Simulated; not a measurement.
Spin states of H2Sn ([SnH2]). Each multiplicity (1, 3) was relaxed separately from this start (or a copy with other small noise):

```xyz
3

Sn     0.0258     0.6844    -0.0009
H     -1.4364    -0.3217    -0.0001
H      1.4107    -0.3626     0.0011
```

Charge 0. Energies are electronic, without zero-point terms. Only these multiplicities were tried. The multiplicity alone is fixed; the spatial state is the one that the search reached.

### Question
Give the order of the spin states from r2SCAN/def2-TZVP with def2 ECPs (unrestricted).

### Answer
Singlet < triplet. The singlet lies lowest; the triplet follows 23.0 kcal/mol above it.

```
state    ΔE (kcal/mol)  <S²>  point group     bonding  Hessian
-------  -------------  ----  -----------  ----------  -------
singlet            0.0  0.00          C2v  same bonds  minimum
triplet           23.0  2.00          C2v  same bonds  minimum
```

- singlet: Distances (Å): Sn1–H2 1.772, Sn1–H3 1.772; angles (°): H2–Sn1–H3 90.0.
- triplet: Bond lengths (Å): Sn1–H2 1.714, Sn1–H3 1.714; angles (°): H2–Sn1–H3 119.4.

Spin–orbit coupling is left out, which matters for heavy atoms.
